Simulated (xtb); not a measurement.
Input for xtb:
```
$ xtb mol.xyz --gfn 0 --etemp 3000 --json

# file mol.xyz
19

C     -2.19476973    -1.45264741     0.31504317
C     -2.08052925    -0.13616820     0.17208109
C     -3.23546994     0.81403694     0.16297940
C     -0.75386637     0.50983176     0.00531913
O     -0.58462100     1.69762619    -0.12869987
O      0.26457662    -0.36915669     0.01753556
C      1.54681160     0.18293156    -0.13626971
O      2.43876739    -0.87865783    -0.09581127
C      3.77681107    -0.46671901    -0.23956522
H     -3.15745267    -1.92084808     0.43599517
H     -1.33135147    -2.09374126     0.31478252
H     -3.11968742     1.54359485     0.96250751
H     -4.17485376     0.28410548     0.28845617
H     -3.25178778     1.36638988    -0.77486146
H      1.74048409     0.90878887     0.67727850
H      1.60545588     0.72765636    -1.09859725
H      4.37792641    -1.37135784    -0.19300117
H      4.07102838     0.21487318     0.56731299
H      3.93652991     0.03445129    -1.20159558
```

**Question.** What is the computed partial charges in atom order (GFN0-xTB in xtb)?

**Answer.** C1 -0.37, C2 0.04, C3 -0.35, C4 0.59, O5 -0.61, O6 -0.45, C7 0.38, O8 -0.34, C9 -0.12, H10 0.17, H11 0.21, H12 0.16, H13 0.14, H14 0.16, H15 0.04, H16 0.04, H17 0.12, H18 0.09, H19 0.09

**Question.** Predict the HOMO-LUMO gap from GFN0-xTB.

**Answer.** 3.05 eV

**Question.** Estimate the total energy (a free energy at this electronic temperature) that GFN0-xTB returns for this input.

**Answer.** -28.0232 Eh
